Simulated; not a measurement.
Values are calculated unless marked as measured or tabulated.
The mercury ion Hg27+, 53 electrons, occupied as [Kr] 4d10 4f7 (the NIST ground configuration). Code: a radial shooting solver on a logarithmic mesh with Libxc functionals. Model: scalar-relativistic Kohn-Sham, BLYP, spin-polarised, spherical densities, point nucleus; open shells are filled with parallel spins first (spin-orbit coupling, left out, can overturn this in heavy ions).

Normalised radial functions P(r) = r R(r), r in bohr:

r,4p down,4f down
0.001021,0.0067,0.0000
0.001151,0.0081,0.0000
0.001308,0.0100,0.0000
0.001475,0.0122,0.0000
0.001663,0.0148,0.0000
0.001875,0.0181,0.0000
0.002131,0.0223,0.0000
0.002403,0.0271,0.0000
0.002709,0.0330,0.0000
0.003079,0.0406,0.0000
0.003472,0.0493,0.0000
0.003914,0.0597,0.0000
0.004413,0.0723,0.0000
0.005016,0.0885,0.0000
0.005656,0.1067,0.0000
0.006377,0.1282,0.0000
0.00719,0.1537,0.0001
0.008171,0.1857,0.0001
0.009213,0.2207,0.0001
0.01039,0.2609,0.0002
0.01171,0.3066,0.0003
0.01331,0.3614,0.0005
0.01501,0.4179,0.0008
0.01692,0.4786,0.0012
0.01923,0.5460,0.0019
0.02169,0.6091,0.0029
0.02445,0.6683,0.0044
0.02757,0.7190,0.0067
0.03133,0.7567,0.0103
0.03533,0.7691,0.0154
0.03983,0.7510,0.0227
0.04491,0.6944,0.0334
0.05104,0.5837,0.0497
0.05755,0.4282,0.0713
0.06489,0.2227,0.1012
0.07375,-0.0436,0.1448
0.08315,-0.3214,0.1996
0.09375,-0.6013,0.2708
0.1057,-0.8502,0.3611
0.1201,-1.0380,0.4806
0.1355,-1.1004,0.6149
0.1527,-1.0212,0.7692
0.1722,-0.7858,0.9387
0.1957,-0.3735,1.1272
0.2207,0.1243,1.2989
0.2488,0.6657,1.4510
0.2805,1.1733,1.5680
0.3188,1.5921,1.6376
0.3595,1.8095,1.6384
0.4053,1.8342,1.5716
0.4606,1.6682,1.4296
0.5194,1.3851,1.2424
0.5856,1.0467,1.0215
0.6603,0.7170,0.7892
0.7504,0.4263,0.5544
0.8461,0.2325,0.3665
0.954,0.1117,0.2213
1.076,0.0467,0.1207
1.222,0.0155,0.0556
1.378,0.0046,0.0233

4p down: eigenvalue -1374.7 eV, 2 radial nodes at r = 0.0723, 0.214 bohr, <r> = 0.408 bohr, 90 % of the charge inside 0.587 bohr. 4f down (empty): eigenvalue -886.45 eV, 0 radial nodes, <r> = 0.409 bohr, 90 % of the charge inside 0.625 bohr.

Run time: the run behind this took 0.21 s on one thread (processor not recorded).
